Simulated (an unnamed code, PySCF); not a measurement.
AgF, charge -1, doublet, at a GFN2-xTB geometry (such geometries of metal compounds can be far from the true shape) (the multiplicity is a formal guess) (core potentials on Ag) (a gas-phase anion, which may not be bound at this level). Base run: CASSCF(3,4)/def2-SVP in PySCF.

The PySCF input:
```python
from pyscf import gto, scf, mcscf
import numpy

mol = gto.Mole()
mol.atom = '''
    Ag   -0.000000   -0.000000   -0.381617
    F     0.000000    0.000000    1.992888
'''
mol.basis = 'def2-svp'
mol.ecp = {'Ag': 'def2-svp'}
mol.charge = -1
mol.spin = 1
mol.verbose = 4
mol.build()

mf = scf.ROHF(mol)
mf.kernel()
mc = mcscf.CASSCF(mf, 4, 3)
mc.fix_spin_(ss=0.75)
mc.kernel()
occ = numpy.linalg.eigvalsh(mc.fcisolver.make_rdm1(mc.ci, mc.ncas, mc.nelecas))[::-1]
ss = mc.fcisolver.spin_square(mc.ci, mc.ncas, mc.nelecas)[0]
print('natural occupations', occ.round(4), ' <S^2>', round(ss, 4))
```

Programs used: unnamed code, PySCF; a row that names a program was run with it.

Each row names what was changed in the base input (with any setting that the change needs).

```csv
change,ΔE vs base (mEh),natural occupations,<S^2> of the state,outcome
base,0.000,2.00 1.00 0.00 0.00,0.75,converged
"active space = 7 electrons, 9 orbitals",-104.4,1.98 1.98 1.98 1.00 0.02 0.02 0.02 0.00 0.00,0.75,converged
"active space = 9 electrons, 7 orbitals",-,-,-,not converged
"active space = 7 electrons, 8 orbitals",-92.160,1.98 1.98 1.98 1.00 0.02 0.02 0.02 0.00,0.75,converged
"active space = 9 electrons, 8 orbitals",…,…,0.75,converged
fix_spin_ = off,0.000,2.00 1.00 0.00 0.00,0.75,converged
"active space = 9 electrons, 9 orbitals",-128.0,1.99 1.98 1.98 1.98 1.00 0.02 0.02 0.02 0.01,0.75,converged
solver = newton,0.082,2.00 1.00 0.00 0.00,0.75,converged
code = unnamed,…,-,-,converged
correction = SC-NEVPT2,-516.0,2.00 1.00 0.00 0.00,0.75,converged
state_average = 2 states,…,-,-,converged
```

Complete the blanks.


- active space = 9 electrons, 8 orbitals, ΔE vs base (mEh): -88.562
- active space = 9 electrons, 8 orbitals, natural occupations: 2.00 1.98 1.98 1.98 1.00 0.02 0.02 0.02
- code = unnamed, ΔE vs base (mEh): -13.650
- state_average = 2 states, ΔE vs base (mEh): 2.268

Active orbitals are taken around the Fermi level unless the row says otherwise; CASSCF can end in different local minima, and two programs can end on different orbitals. State-averaged rows give the lowest state.

Open shells are given as the SCF converged; they aren't shown to be the lowest states, and a large step between rows can be another state.

A gas-phase anion may not be bound at this level; its values then depend on the basis.
